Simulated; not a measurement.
Reactions of H₅OPSSi, SMILES `O[SiH](P)S`.

Isolated molecules relaxed with PBE0-D4/def2-TZVP; ΔE leaves out vibrations. CBS: MP2 limit from def2 TZ/QZ plus the TZ coupled-cluster correction, frozen cores. This one scheme is used for every species. For Ge outer-core shells are correlated without core-valence functions, which leaves a few kJ/mol of doubt a bond. Scalar relativity is left out up to krypton. Each species was taken in one conformer, which may not be the lowest.

**Question.** Order these by ΔE at CCSD(T)/CBS, lowest first. (Best estimate.)
A. `O[SiH](P)S` + NH₃ → `N[SiH](O)S` + PH₃
B. `O[SiH](P)S` + `C[O][GeH]([CH3])[SiH3]` → `CO[SiH](O)S` + `[CH3][GeH]([SiH3])[PH2]`
C. `O[SiH](P)S` + `BS` → `PBS` + `O[SiH2]S`
D. `O[SiH](P)S` + `NC(O)S[SiH3]` → `O[SiH]([SiH3])P` + `NC(O)SS`
E. `O[SiH](P)S` + `N=C(O)O` → `OC(O)=NP` + `O[SiH2]S`
F. `O[SiH](P)S` + `BCBCC` → `CC[SiH](O)P` + `BCBS`

**Answer.** B (-91.9 kJ/mol), A (-42.2 kJ/mol), F (-19.6 kJ/mol), C (+2.8 kJ/mol), E (+36.8 kJ/mol), D (+152.0 kJ/mol).

Largest T1 diagnostic: 0.016, for `PBS`.

Wall-clock times of runs on species here: PBE0-D4/def2-TZVP vibrational analysis (12 runs), 7.5 s to 6.7 min each. They ran on 2 to 4 threads of various AMD EPYC, Arm Neoverse and Intel Xeon processors (where recorded), plus one NVIDIA H100 GPU for one of the runs. Some shared hosts and GPUs; development build.
